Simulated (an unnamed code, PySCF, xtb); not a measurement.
Pulling on the Al1–H2 bond in AlH5O2 (SMILES O.[OH][AlH2]) (multiplicity 1 held, fragments rigid). Energies count from the point at 1.584 Å.
Geometry at that point (charge 0, multiplicity 1):
```xyz
8

Al     0.637    -0.338    -0.217
H      1.182    -1.614     0.547
H      1.637     0.673    -0.925
O     -0.979    -0.432    -0.868
H     -1.406    -1.254    -1.109
O     -0.127     0.916     1.163
H     -1.043     0.901     0.829
H      0.197     1.824     1.117
```

Restricted levels (R-, RO-) in cc, def2 and unpolarised 6-31G sets keep to the state of the molecule at rest. Unrestricted levels (U-) break spin symmetry where that is lower. Levels need not reach the same state.

Rows in 6-31G* carry no dispersion term and start afresh at each structure (6-31G* with six Cartesian d functions).

Programs: unnamed code; PySCF for 6-31G* rows; xtb for the GFN methods.  The GFN methods have no spin term and hold the electronic entropy of 300 K.

One of these levels gives 107.47 kcal/mol for the energy at R = 5.068 Å. Which?
A) R-wB97X-V/cc-pV(T+d)Z
B) R-B3LYP/6-31G*
C) GFN2-xTB
D) U-HF/6-31G*

C, GFN2-xTB. The others give 73.27 (U-HF/6-31G*), 119.61 (R-B3LYP/6-31G*), 139.69 (R-wB97X-V/cc-pV(T+d)Z)

Doubts at one or more of the structures used: a spin-contaminated determinant (U-HF/6-31G*); a restricted determinant that unrestricted orbitals would lower (R-B3LYP/6-31G*, R-wB97X-V/cc-pV(T+d)Z).
